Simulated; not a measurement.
Input:

Input:
```yaml
crystal:
  periodic: [false, false, false]
  atoms:
    - {symbol: C, position_ang: [-1.63748022, 0.22159966, 0.21957058]}
    - {symbol: C, position_ang: [-1.17788793, -1.13643437, -0.35019408]}
    - {symbol: C, position_ang: [0.28498101, -1.15539166, -0.06792727]}
    - {symbol: C, position_ang: [0.78509886, 0.17864349, 0.38158323]}
    - {symbol: C, position_ang: [-0.39908836, 1.11455467, 0.07449747]}
    - {symbol: N, position_ang: [2.01625487, 0.59496840, -0.30586982]}
    - {symbol: H, position_ang: [-1.89679852, 0.10808189, 1.27538097]}
    - {symbol: H, position_ang: [-2.51299169, 0.62409784, -0.29037531]}
    - {symbol: H, position_ang: [-1.71716644, -1.98632382, 0.08001611]}
    - {symbol: H, position_ang: [-1.36823760, -1.17854031, -1.43372994]}
    - {symbol: H, position_ang: [0.92428644, -2.01780013, -0.20065359]}
    - {symbol: H, position_ang: [0.93045744, 0.15460298, 1.47970341]}
    - {symbol: H, position_ang: [-0.42434921, 1.99399025, 0.72014242]}
    - {symbol: H, position_ang: [-0.29338341, 1.45482222, -0.95858501]}
    - {symbol: H, position_ang: [2.37222392, 1.45096447, 0.10754213]}
    - {symbol: H, position_ang: [2.73843474, -0.10650474, -0.18353181]}
basis:
  gaussian:
    orbitals: def2-TZVPD
hamiltonian:
  xc: {name: revPBE}
magnetization: {spin_polarized: true, initial_magnetization: 1}
output: {forces: true}
```

### Question
What final total energy does it print?

### Answer
-251.25538 Eh (revPBE/def2-TZVPD). The basis has 312 functions.

It need not be the lowest isomer of its formula.
